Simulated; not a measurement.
A nudged elastic band was laid between two geometries of C₂H₆BNa (10 atoms, charge 0, multiplicity 1).

Method: RKS r2SCAN-D4/def2-SVP.

```json
{
  "movable images": "5",
  "climbing image": "yes",
  "spring": "5.0 eV/Å²",
  "optimiser": "quadratic models (default)",
  "start path": "through a guess of the saddle point",
  "force threshold": "0.05 eV/Å",
  "iteration limit": "60",
  "end points": "relaxed"
}
```

Initial state:

```xyz
10
Properties=species:S:1:pos:R:3
C -0.367 1.207 -0.545
B -0.326 -0.345 -0.267
C 0.846 -0.871 0.646
Na -2.229 -1.891 -1.031
H 0.620 1.713 -0.509
H -0.955 1.607 0.311
H -0.910 1.535 -1.445
H 1.106 -1.937 0.557
H 0.442 -0.755 1.676
H 1.774 -0.264 0.606
```

Final state:

```xyz
10
Properties=species:S:1:pos:R:3
C -0.319 1.357 -0.278
B -0.230 -0.101 0.353
C 0.915 -1.029 0.263
Na -0.922 -2.262 -0.688
H 0.588 1.636 -0.841
H -0.448 2.107 0.525
H -1.189 1.500 -0.946
H 0.998 -1.941 0.885
H -1.269 -0.516 0.922
H 1.875 -0.751 -0.195
```

Q: Which bonds break or form, and what moves?

A: Bonds broken: C3–H9. Bonds formed: B2–H9, C3–Na4.

Q: What energy profile does the band end with?

A: It converged. The highest image is number 3 of 0 to 6, 0.87 eV above the first end and 2.22 eV above the last; the last end lies 1.36 eV below the first. Neighbouring images differ by up to 1.5 eV, so the band resolves the path poorly. A vibrational analysis at the climbing image gives one clearly imaginary mode, 1196i cm⁻¹: a first-order saddle point. The orbitals stay closed-shell, which can raise the energy where a bond breaks towards radicals; this wasn't checked here.

```csv
image,path coordinate (Å),energy (eV),C3–H9 (Å),B2–H9 (Å),C3–Na4 (Å)
0,0.00,0.00,1.11,2.13,3.65
1,0.45,0.05,1.12,1.97,3.53
2,0.90,0.36,1.17,1.60,3.47
3,1.34,0.87,1.48,1.33,3.48
4,2.31,-0.60,2.16,1.25,3.29
5,3.28,-1.24,2.32,1.26,2.61
6,4.25,-1.36,2.34,1.25,2.41
```

Q: What is the geometry of the highest image?

A: 
```xyz
10
Properties=species:S:1:pos:R:3
C -0.370 1.243 -0.433
B -0.213 -0.315 -0.136
C 1.058 -0.893 0.369
Na -2.145 -1.895 -0.542
H 0.597 1.782 -0.386
H -1.060 1.726 0.281
H -0.796 1.438 -1.432
H 1.200 -1.945 0.649
H -0.239 -0.860 1.080
H 1.968 -0.280 0.549
```

The run took 4.3 min on 2 threads of Arm Neoverse V2, on a shared host, peak memory 0.15 GiB.
